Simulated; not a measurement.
Al8+, 5 electrons, occupied as [He] 2s2 2p1.

Method: Dirac Kohn-Sham, PBE, spin-unpolarised, spherical densities, finite nucleus; open shells fill j = l - 1/2 first; Fermi nuclear charge, rms radius 3.061 fm; computed with a radial shooting solver on a logarithmic mesh with Libxc functionals.

Energy parts (eV):
| part | energy |
|---|---|
| total | -5556.300 |
| kinetic | 5577.787 |
| electron-nucleus | -11866.840 |
| Hartree | 1043.313 |
| exchange-correlation | -310.560 |

Orbitals (lengths in bohr, moments of r in powers of bohr; <r^-3> diverges for s and p1/2):
orbital  occ.  eigenvalue (eV)     <r>    <r^2>  <r^-3>  small-component weight
1s1/2       2        -1812.797  0.1196  0.01922       -                2.13e-03
2s1/2       2        -334.2339  0.5357   0.3366       -                4.00e-04
2p1/2       1        -305.5250  0.4734   0.2724       -                3.82e-04
2p3/2       0        -304.8152  0.4747   0.2738   54.89                3.81e-04

The highest occupied level is 2p1/2 at -305.52 eV. Summed over all electrons, <r^2> = 0.9840 bohr^2, which gives a Langevin (diamagnetic) susceptibility term of -0.779 x 10^-6 cm^3/mol. The electron density at the nucleus is 1542 e/bohr^3. The density falls to 0.001 e/bohr^3 at r = 1.45 bohr.

Timing: the run behind this took 0.05 s of wall time on one thread (processor not recorded).
